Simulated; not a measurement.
Gas-phase electronic energies from the program, PBE0-D4/def2-TZVP geometries. CCSD(T)/CBS is the MP2 limit (def2-TZVPP, def2-QZVPP) plus CCSD(T) − MP2 in def2-TZVPP, frozen cores. This one scheme is used for every species. Functionals use def2-TZVPP. B3LYP here is the variant with VWN-RPA as its local correlation; programs differ in this. For Br outer-core shells are correlated without core-valence functions, which leaves a few kJ/mol of doubt a bond. Scalar relativity is left out up to krypton. Each species was taken in one conformer, which may not be the lowest. Close contacts that the SMILES don't draw, and that count in the energies: Br···B 2.28 Å in `BC(C)Br`.

`BC(C)N=C=C` + HBr → `BC(C)Br` + `C=C=N`  (substitution at a C–N bond)

CCSD(T)/CBS gives -36.4 kJ/mol.

(1) Another level gave -32.5 kJ/mol. Which?
A. MP2/def2-TZVPP
B. HF/def2-TZVPP
C. B3LYP-D4/def2-TZVPP
D. r2SCAN-D4/def2-TZVPP

Largest T1 diagnostic among the species: 0.015.

Results:

(1) C. B3LYP-D4 -32.5, r2SCAN-D4 -42.0, HF/def2-TZVPP -14.2, MP2/def2-TZVPP -36.7 kJ/mol.

In def2-TZVPP, CCSD(T) changes the Hartree–Fock value by −20.8 kJ/mol (the triples alone add −4.5 kJ/mol) and MP2 changes it by −22.5 kJ/mol. From PBE to PBE0 (25 % exact exchange), in def2-TZVPP and without D4, ΔE moves by +5.7 kJ/mol.

CCSD(T)/CBS has its own doubt, a few kJ/mol and more with outer-core shells, so smaller differences from it don't rank the levels.

Wall-clock times of runs on species here (2 to 14 atoms): PBE0-D4/def2-TZVPP single point (4 runs), 0.5 to 3.3 s each; CCSD(T)/def2-TZVPP single point (4 runs), 0.89 s to 14 min each. They ran on 2 to 4 threads of various AMD EPYC and Arm Neoverse processors. The hosts were shared with other jobs. The program was a development build.
